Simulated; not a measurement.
Input:

Input:
```yaml
crystal:
  periodic: [false, false, false]
  atoms:
    - {symbol: Sn, position_ang: [-0.00000000, -0.00000000, -1.04855623]}
    - {symbol: Br, position_ang: [0.00000000, 0.00000000, 1.49793747]}
basis:
  gaussian:
    orbitals: def2-TZVP
hamiltonian:
  xc: {name: r2SCAN}
magnetization: {spin_polarized: true, initial_magnetization: 1}
relax: {f_tol: 0.003, max_steps: 100}
```

Which total energy does the run end on?

-2788.55790 Eh (r2SCAN/def2-TZVP). The basis has 98 functions.
